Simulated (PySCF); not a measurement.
Input for PySCF:
```python
from pyscf import gto, scf, mcscf, mp
import numpy

mol = gto.Mole()
mol.atom = '''
    C    -0.01148162    0.02136311   -1.19190098
    C     0.00092956   -0.00172957    0.09649676
    H     0.00249612    0.94826436   -1.73006124
    H    -0.03614064   -0.88566416   -1.76255958
    O     0.01211961   -0.02255018    1.25813077
'''
mol.basis = '6-31g*'
mol.verbose = 3
mol.build()

mf = scf.RHF(mol)
mf.kernel()
mc = mcscf.CASSCF(mf, 5, 6)
mc.fix_spin_(ss=0.0)
noons, natorbs = mcscf.addons.make_natural_orbitals(mp.MP2(mf).run())
mc.kernel(natorbs)
occ = numpy.linalg.eigvalsh(mc.fcisolver.make_rdm1(mc.ci, mc.ncas, mc.nelecas))[::-1]
ss = mc.fcisolver.spin_square(mc.ci, mc.ncas, mc.nelecas)[0]
print('natural occupations', occ.round(4), ' <S^2>', round(ss, 4))
```

Q: What is the computed SCF-reference HOMO-LUMO gap (CASSCF(6,5)/6-31G* (PySCF))?

A: 13.64 eV

Q: What nuclear repulsion energy does CASSCF(6,5)/6-31G* give?

A: 59.0017 Eh

Q: Give the SCF-reference dipole moment at the level CASSCF(6,5)/6-31G*.

A: 1.88 D

Q: Estimate the total energy that CASSCF(6,5)/6-31G* returns for this input.

A: -151.7920 Eh

Q: What is the computed natural occupations of the active orbitals (CASSCF(6,5)/6-31G*)?

A: 1.99, 1.97, 1.95, 0.05, 0.05

Q: What SCF-reference Mulliken (on the basis functions themselves) charges in atom order does CASSCF(6,5)/6-31G* give?

A: C1 -0.62, C2 0.59, H3 0.24, H4 0.24, O5 -0.46
